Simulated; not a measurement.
Reactions of C3H7N, SMILES `C=NCC`.

Isolated molecules relaxed with PBE0-D4/def2-TZVP; ΔE leaves out vibrations. CCSD(T)/CBS is the MP2 limit (def2-TZVPP, def2-QZVPP) plus CCSD(T) − MP2 in def2-TZVPP, frozen cores. This one scheme is used for every species. Functionals use def2-TZVPP. For Ge, Se outer-core shells are correlated without core-valence functions, which leaves a few kJ/mol of doubt a bond. Scalar relativity is left out up to krypton. One conformer a species, not always the lowest.

| reaction | B2PLYP (kJ/mol) | CCSD(T)/CBS(def2) (kJ/mol) |
| --- | --- | --- |
| `C=NCC` + H₂O → `C=NCO` + CH₄ | 24 | 34 |
| `C=NCC` + `C[Se][SiH](O)F` → `CO[SiH](F)[Se]C` + `C=NC` | 63 | 67 |
| `C=NCC` + `SSS` → `CSSS` + `C=NC` | -1 | 0 |
| `C=NCC` + `C#CC` → `C#CCCC` + `C=N` | -3 | -8 |
| `C=NCC` + `[CH3][GeH3]` → `C[CH2][GeH2][CH3]` + `C=N` | -23 | -31 |

Largest T1 diagnostic: 0.014, for `SSS`.

Wall-clock times of runs on species here: PBE0-D4/def2-TZVP vibrational analysis (12 runs), 0.8 s to 2.6 min each. They ran on 2 to 4 threads of Arm Neoverse V1 or Arm Neoverse V2 (where recorded). Some shared hosts; development build.
